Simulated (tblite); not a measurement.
Species: C8H13ClO.
Geometry (GFN2-xTB, Å), atoms numbered from 1 in this order:
```xyz
23
C8H13ClO angstrom
C      2.5615    0.3686   -0.2618
C      1.4219   -0.6445   -0.2753
C      0.0879    0.0363   -0.5284
C     -0.4621    0.9281    0.6172
C     -0.2583    2.3897    0.4990
O      0.2822    3.1187    1.2637
Cl    -0.9103    3.0615   -1.0110
C     -1.8614    0.3440    0.3361
C     -1.2267   -0.7795   -0.5023
C     -1.1751   -2.1151    0.2198
H      2.4010    1.1140    0.5140
H      3.5095   -0.1279   -0.0697
H      2.6294    0.8820   -1.2187
H      1.5948   -1.3791   -1.0654
H      1.3995   -1.1756    0.6773
H      0.1494    0.6142   -1.4525
H     -0.0726    0.6203    1.5900
H     -2.4779    1.0179   -0.2531
H     -2.4106    0.0283    1.2202
H     -1.6763   -0.9213   -1.4865
H     -2.1792   -2.5277    0.2963
H     -0.5551   -2.8240   -0.3230
H     -0.7763   -2.0020    1.2243
```

Computed with GFN2-xTB (tblite): harmonic, unscaled wavenumbers at the GFN2-xTB geometry, gas phase. This tight-binding method is rough: wavenumbers can miss measured ones by several per cent, in bad cases by 10 to 20. One conformer, not necessarily the lowest.

Harmonic wavenumbers (cm⁻¹): 37.9, 59.6, 92.7, 118.5, 175.1, 198.0, 219.2, 243.9, 291.2, 339.1, 381.6, 412.1, 460.7, 538.9, 556.5, 615.7, 713.2, 816.1, 861.4, 872.7, 937.3, 965.6, 984.1, 1003.0, 1037.5, 1071.6, 1088.0, 1101.2, 1115.3, 1148.0, 1156.5, 1195.3, 1208.8, 1233.5, 1238.6, 1245.7, 1258.6, 1286.0, 1307.8, 1334.4, 1354.9, 1410.8, 1419.5, 1459.9, 1484.5, 1502.0, 1503.1, 1503.7, 1506.1, 1815.2, 2962.8, 2968.0, 2970.2, 2976.3, 2994.2, 3016.4, 3030.7, 3031.6, 3033.3, 3038.9, 3043.6, 3043.8, 3047.1.

A = 1467, B = 847.0, C = 664.9 MHz; mass 160.065 u (most abundant isotopes); point group C1, symmetry number 1.

**Question.** What is the zero-point energy?

**Answer.** Half the sum of the wavenumbers: 42519 cm⁻¹ = 508.64 kJ/mol.

**Question.** What is S at 500 K and 1 bar for an ideal gas of classical rigid rotors and harmonic oscillators?

**Answer.** Translation 182.90, rotation 133.40, vibration 239.68: S = 556.0 J/(mol K).

**Question.** And Cp and H(500 K) − H(0)?

**Answer.** Cp = 273.33 J/(mol K), of which vibrations give 240.08 (their classical limit is 63 R = 523.8); H(500 K) − H(0) = 77.68 kJ/mol without the zero-point energy, 61.05 from vibrations.

**Question.** How do the functions run with temperature in this model?

**Answer.** 
```json
{"T (K)": "100", "S (J/(mol K))": "306.2", "Cp (J/(mol K))": "86.1", "H − H(0) (kJ/mol)": "5.85", "G − H(0) (kJ/mol)": "-24.76", "ln q(vib)": "2.17"}
{"T (K)": "200", "S (J/(mol K))": "380.0", "Cp (J/(mol K))": "131.0", "H − H(0) (kJ/mol)": "16.76", "G − H(0) (kJ/mol)": "-59.23", "ln q(vib)": "5.24"}
{"T (K)": "300", "S (J/(mol K))": "441.8", "Cp (J/(mol K))": "178.5", "H − H(0) (kJ/mol)": "32.18", "G − H(0) (kJ/mol)": "-100.37", "ln q(vib)": "8.24"}
{"T (K)": "800", "S (J/(mol K))": "707.2", "Cp (J/(mol K))": "369.3", "H − H(0) (kJ/mol)": "175.35", "G − H(0) (kJ/mol)": "-390.44", "ln q(vib)": "22.78"}
{"T (K)": "1000", "S (J/(mol K))": "794.4", "Cp (J/(mol K))": "411.0", "H − H(0) (kJ/mol)": "253.61", "G − H(0) (kJ/mol)": "-540.77", "ln q(vib)": "28.22"}
```

q(vib) and H(0) count from the zero-point level.

**Question.** What must be added to the electronic energy to get the Gibbs energy at 500 K and 1 bar?

**Answer.** ZPE + [H(500 K) − H(0)] − T·S = 508.64 + 77.68 − 277.99 = 308.33 kJ/mol.

Hindered rotation and anharmonicity are outside this model. Other conformers, if any are populated, would add a mixing term that is left out. The structure is chiral; the term R ln 2 for an equal mix with its mirror image is left out.

The GFN2-xTB harmonic vibrations run behind this (23 atoms in its input) took 1.2 s (wall time) on one thread of Arm Neoverse V1. The host was shared with other jobs.
